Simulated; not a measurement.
All-electron atom: Zr V in [Kr]. Calculated with a radial shooting solver on a logarithmic mesh with Libxc functionals: non-relativistic Kohn-Sham, r2SCAN, spin-polarised, spherical densities, point nucleus; meta-GGA in the generalised Kohn-Sham scheme; relativity is left out, which matters for an element this heavy.

Unscreened Slater integrals over Kohn-Sham orbitals (cm^-1). They are taken over the spin-up orbitals.

F0(4p,4p): 149270
F2(4p,4p): 79337
F0(4p,4s): 155230
G1(4p,4s): 106400
F0(4p,3d): 192600
F2(4p,3d): 43905
G1(4p,3d): 14155
G3(4p,3d): 13581
F0(4p,3p): 191870
F2(4p,3p): 45038
G0(4p,3p): 11360
G2(4p,3p): 13470
F0(4s,4s): 162110
F0(4s,3d): 206410
G2(4s,3d): 16429
F0(4s,3p): 205600
G1(4s,3p): 15636
F0(3d,3d): 443820
F2(3d,3d): 217780
F4(3d,3d): 138180
F0(3d,3p): 430890
F2(3d,3p): 208260
G1(3d,3p): 244380
G3(3d,3p): 154770
F0(3p,3p): 424340
F2(3p,3p): 214040

The run behind this took 0.24 s of wall time on one thread (processor not recorded).
